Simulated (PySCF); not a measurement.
Here is a job for PySCF.
```python
from pyscf import gto, scf, dft

mol = gto.Mole()
mol.atom = '''
    B    -0.00000000   -0.00000000   -0.57858715
    N     0.00000000    0.00000000    0.65947657
    H    -0.00000000   -0.00000000   -1.72340024
'''
mol.basis = 'def2-tzvp'
mol.spin = 1
mol.verbose = 4
mol.build()

mf = dft.UKS(mol)
mf.xc = 'tpss'
mf.kernel()
mf.analyze()
```

What does this run give for the dipole moment, <S^2>, nuclear repulsion energy, HOMO energy?


The dipole moment comes out as 2.54 D and the <S^2> is 0.753. The nuclear repulsion energy is 18.8255 Eh. The HOMO energy is -7.48 eV.

These values belong to the state on which the SCF converged, which isn't shown to be the lowest.
